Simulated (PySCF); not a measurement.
Electronic absorption of C5H9ClO2

Species: C5H9ClO2.
SMILES: `C[C@@H]1OCO[C@H]1CCl`

Method used: TDDFT CAM-B3LYP/def2-SVPD, vertical, gas phase, core orbitals frozen in the response in PySCF 2.14.0, density-fitted response routines. The structure is a single PBE0-D3(BJ)/def2-SVP conformer in the gas phase; no vibrational or solvent corrections.

```tsv
state	E (eV)	E (kJ/mol)	λ (nm)	f	|μ| (D)	main configurations (H = HOMO, L = LUMO)
S1	7.28	703	170.3	0.010	0.60	H→L+1 (47%), H-3→L+1 (15%)
S2	7.41	714	167.4	0.0082	0.54	H-2→L+1 (42%), H-1→L+1 (14%), H-2→L (11%)
S3	7.53	726	164.7	0.012	0.64	H→L (50%), H→L+2 (13%), H→L+3 (11%)
S4	7.84	756	158.2	0.012	0.63	H-1→L (21%), H→L+4 (19%), H→L+2 (15%)
S5	7.93	765	156.3	0.0090	0.55	H-1→L+1 (27%), H-3→L+1 (21%), H→L (13%)
S6	8.08	780	153.4	0.0052	0.41	H→L+3 (25%), H-1→L (22%), H→L (13%)
```

The lowest singlet comes at 170 nm (703 kJ/mol) in the vacuum ultraviolet; it is weak; its leading configuration is HOMO→LUMO+1 (47%). The largest oscillator strength of a single state is 0.012. Löwdin shares by element: HOMO oxygen 48%, carbon 12% or more, chlorine 9% (atoms not listed hold the other 30%); LUMO carbon 25% or more, chlorine 16%, hydrogen 14% or more (atoms not listed hold the other 45%). The oscillator strengths of these states sum to 0.056; summed over the whole spectrum of an exact calculation they would give the number of electrons, 72 (Thomas–Reiche–Kuhn). Of the 6 states listed, 3 reach f = 0.01 and none stays under 0.0005. Weighted by f, the mean energy of these states is 7.65 eV. The window holds the lowest 6 singlets.

Without π bonds the low states may be Rydberg-like; a valence basis with one diffuse set may place them up to an eV too high.

Run time: the TDDFT CAM-B3LYP/def2-SVPD run behind this (17 atoms in its input) needed 3.1 min (wall time) on one thread of Intel Xeon at 2.5 GHz, with a peak memory of 1.2 GiB. The host was shared, so the time is rough.
